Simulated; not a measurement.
Cf52+, configuration [Kr] 4d10.

Method: scalar-relativistic Kohn-Sham, r2SCAN, spin-polarised, spherical densities, finite nucleus; meta-GGA in the generalised Kohn-Sham scheme; Fermi nuclear charge, rms radius 5.84 fm (estimated from 0.836 A^(1/3) + 0.57 fm); computed with a radial shooting solver on a logarithmic mesh with Libxc functionals.

Energy parts (eV):
total: -844239.21
kinetic: 1030937.25
electron-nucleus: -2040052.71
Hartree: 176348.89
exchange-correlation: -11472.64

Orbitals (lengths in bohr, moments of r in powers of bohr; <r^-3> diverges for s and p1/2):
orbital  occ.  eigenvalue (eV)  <r^-3>
1s          2        -138226.5       -
2s          2        -28628.87       -
2p          6        -23711.02   62480
3s          2        -9277.090       -
3p          6        -7919.611   15890
3d         10        -6870.102    1653
4s          2        -4088.357       -
4p          6        -3605.741    5123
4d         10        -3188.489   524.0

The highest occupied level is 4d at -3188.5 eV. For comparison, the ionisation energy in NIST's Atomic Spectra Database is 3186 eV (theoretical). In exact Kohn-Sham theory the highest level is minus the ionisation energy, but local and semilocal functionals leave it too shallow, through self-interaction and a potential that decays too fast; potentials with the right tail come closer. The electron density at the nucleus is 1.147e+07 e/bohr^3 (large components only).

Beside tabulated values, note that scalar-relativistic runs lack spin-orbit coupling.

Time and hardware: the run behind this took 0.17 s of wall time on one thread (processor not recorded).
